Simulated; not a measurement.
Reactions of `FC(F)Br`.

Gas-phase electronic energies from the program, PBE0-D4/def2-TZVP geometries. CCSD(T)/CBS adds triple-zeta CCSD(T) − MP2 to the extrapolated MP2 energy (def2 sets, frozen cores). This one scheme is used for every species, atoms too. Functionals use def2-TZVPP. No spin–orbit coupling; open shells (•) take unrestricted orbitals. Spin–orbit coupling would lower the free atoms: a little for C, F; clearly for Br. Elements past krypton have def2 core potentials. For Br, I outer-core shells are correlated without core-valence functions, so the limit isn't a true one: a few kJ/mol of doubt a bond, and 10 to 20 or more in all where bonds break to atoms. Scalar relativity is left out up to krypton. One conformer a species, not always the lowest.

```tsv
reaction	CCSD(T)/CBS(def2) (kcal/mol)
`FC(F)Br` → `FBr` + `[CH]F`	?
`FC(F)Br` + HBr → `FC(Br)Br` + H–F	1.9
`FC(F)Br` + `C=CF` → `C=C(F)C(F)F` + HBr	?
`FC(F)Br` + SiH₄ → `FC([SiH3])Br` + H–F	-10.0
`FC(F)Br` + `O[SiH3]` → `O[SiH2]C(F)F` + HBr	?
`FC(F)Br` + HI → `FC(Br)I` + H–F	0.0
`FC(F)Br` → `F[CH]Br`• + F•	121.0
`FC(F)Br` → Br• + `F[CH]F`•	76.6
`FC(F)Br` → Br• + C• + 2 F• + H•	404.5
`FC(F)Br` → `F[C]F` + HBr	51.0
```

Question: Fill in the missing values. (Estimate.)

Answer: Computed: `FC(F)Br` → `FBr` + `[CH]F`: +127.9 kcal/mol; `FC(F)Br` + `C=CF` → `C=C(F)C(F)F` + HBr: -8.1 kcal/mol; `FC(F)Br` + `O[SiH3]` → `O[SiH2]C(F)F` + HBr: -7.8 kcal/mol.

Largest T1 diagnostic: 0.018, for `[CH]F`.

Wall times of runs on species here (2 to 9 atoms): PBE0-D4/def2-TZVPP single point (17 runs), 0.15 to 3.1 s each; PBE0-D4/def2-TZVP relaxation (17 runs), 0.76 to 28 s each; CCSD(T)/def2-TZVPP single point (17 runs), 0.25 s to 2.5 min each; PBE0-D4/def2-TZVP vibrational analysis (15 runs), 1.2 s to 1.7 min each. They ran on 2 to 4 threads of various AMD EPYC and Arm Neoverse processors (where recorded). Some hosts were shared, so the times are rough. The program was a development build.
